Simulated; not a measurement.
Reactions of `COC(F)CF`.

Gas-phase electronic energies from the program, PBE0-D4/def2-TZVP geometries. CBS: MP2 limit from def2 TZ/QZ plus the TZ coupled-cluster correction, frozen cores. This one scheme is used for every species. DFT in def2-TZVPP. For Br, Se outer-core shells are correlated without core-valence functions, which leaves a few kJ/mol of doubt a bond. Scalar relativity is left out up to krypton. Each species was taken in one conformer, which may not be the lowest.

| reaction | PBE-D4 (kJ/mol) | CCSD(T)/CBS(def2) (kJ/mol) |
| --- | --- | --- |
| `COC(F)CF` + HBr → `COC(F)Br` + fluoromethane | 30 | 41 |
| `COC(F)CF` + `C=[Se]` → `FCC=[Se]` + `COCF` | -8 | 5 |
| `COC(F)CF` + HCl → `COC(F)CCl` + H–F | -23 | -29 |
| `COC(F)CF` + H₂ → `COC(C)F` + H–F | -108 | -119 |
| `COC(F)CF` + H₂ → `COCCF` + H–F | -52 | -62 |
| `COC(F)CF` + HBr → `FCC(F)Br` + CH₃OH | 25 | 29 |

Largest T1 diagnostic: 0.015, for `C=[Se]`.

Wall-clock times of runs on species here: CCSD(T)/def2-TZVPP single point (15 runs), 0.1 s to 6.3 min each. They ran on 2 to 4 threads of various AMD EPYC and Arm Neoverse processors (where recorded). Some shared hosts; development build.
